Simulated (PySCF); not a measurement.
PySCF was given this input:
```python
from pyscf import gto, scf, dft, solvent

mol = gto.M(
    atom='''
B    -1.06922252   -0.51726151   -0.68138986
H    -1.97971123   -0.95773182   -1.26162247
N    -0.91896835    0.87105087   -0.56583089
C    -0.48415174    1.93983586   -0.27580973
O    -0.13901018    3.01559125   -0.04217830
N    -0.12747686   -1.37729333   -0.10104353
C     0.82378072   -1.77553236    0.49224713
O     1.71565598   -2.25285180    1.04693684
''',
    basis='6-31g',
    verbose=4,
)

mf = dft.RKS(mol)
mf.xc = 'm062x'
mf = mf.PCM()
mf.with_solvent.method = 'IEF-PCM'
mf.with_solvent.eps = 46.826
mf.kernel()
```

### Question
What does this run give for the HOMO energy, HOMO-LUMO gap, Mulliken (on the basis functions themselves) charges in atom order, nuclear repulsion energy, dipole moment, total energy?

### Answer

```json
{
 "HOMO energy": "-9.91 eV",
 "HOMO-LUMO gap": "9.16 eV",
 "Mulliken (on the basis functions themselves) charges in atom order": "B1 0.58, H2 -0.01, N3 -0.41, C4 0.48, O5 -0.36, N6 -0.41, C7 0.48, O8 -0.36",
 "nuclear_repulsion_energy": "224.8029 Eh",
 "dipole_moment": "1.59 D",
 "total_energy": "-361.4147 Eh"
}
```
